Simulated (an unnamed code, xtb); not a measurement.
**Ranking isomers of CH3FOSn**

5 gas-phase structures of CH3FOSn, found in a search over its isomers (lower ones may exist). Each was relaxed with GFN2-xTB:

A. a singlet given by its coordinates
B. `C[O][Sn][F]`, a singlet
C. a singlet given by its coordinates
D. `FC[O][SnH]`, a singlet
E. `O[CH2][Sn][F]`, a singlet

C (Å):

```csv
atom,x (Å),y (Å),z (Å)
C,2.2962,1.9198,1.0457
F,4.1179,3.4881,-0.8911
O,2.3338,1.0496,-0.1554
Sn,2.0652,3.4396,-0.6104
H,3.2632,0.8908,-0.3426
H,3.1939,1.7533,1.6417
H,1.4326,1.5801,1.6209
```

Close contacts (Å): C1–O3 1.48, C1–Sn4 2.26, F2–Sn4 2.07, O3–Sn4 2.45, C1–H6 1.09, C1–H7 1.09, O3–H5 0.96.

A (Å):

```json
{"atom": "C", "x (Å)": "-0.0805", "y (Å)": "1.4022", "z (Å)": "-1.2016"}
{"atom": "F", "x (Å)": "-2.9085", "y (Å)": "2.4228", "z (Å)": "-0.6057"}
{"atom": "O", "x (Å)": "0.0446", "y (Å)": "1.8578", "z (Å)": "-0.0954"}
{"atom": "Sn", "x (Å)": "-1.9546", "y (Å)": "2.5938", "z (Å)": "1.2369"}
{"atom": "H", "x (Å)": "-1.9460", "y (Å)": "0.7236", "z (Å)": "1.6236"}
{"atom": "H", "x (Å)": "0.7866", "y (Å)": "0.9913", "z (Å)": "-1.7371"}
{"atom": "H", "x (Å)": "-1.0441", "y (Å)": "1.3803", "z (Å)": "-1.7197"}
```

Close contacts (Å): C1–O3 1.20, F2–Sn4 2.08, O3–Sn4 2.51, C1–H6 1.10, C1–H7 1.09, Sn4–H5 1.91.

Question: Make a reasoned guess at their ranking by r2SCAN-D4/def2-SVP single-point energy.

Answer: Calculated order at r2SCAN-D4/def2-SVP: B (0.000), C (0.889), E (1.142), A (1.181), D (1.388) eV. Less than 1 kcal/mol parts E and A, so the order within that pair means little.

Energies above the lowest of each column, in eV; the last columns are at PBE0-D3(BJ)/def2-SVP geometries and were run for some of them only (a dash: not run or not comparable):

```csv
structure,GFN2-xTB,HF/STO-3G,r2SCAN-D4/def2-SVP,PBE0-D3(BJ)/def2-SVP,CCSD(T)/def2-TZVP
B,0.000,0.000,0.000,0.000,0.000
C,1.453,0.206,0.889,1.055,1.194
E,1.510,0.141,1.142,1.246,1.301
A,1.542,1.529,1.181,–,–
D,1.545,0.095,1.388,–,–
```

Every level run on B puts it lowest or level with the lowest. Flexible structures stand in one conformer each, not always the lowest. Frequencies (PBE0-D3(BJ)/def2-SVP) were run for B, C, E alone. Atoms past krypton carry core potentials in the def2 sets, without spin–orbit terms.

Over these structures GFN2-xTB departs from r2SCAN-D4/def2-SVP by 0.169 eV on average once a common shift is removed. The r2SCAN-D4/def2-SVP energy: about 4.2 s on a shared host (unnamed code).

Hardware for the timed runs behind this: 2 threads of AMD EPYC (Zen 3). The machines were shared with other jobs. The unnamed code was a development build.
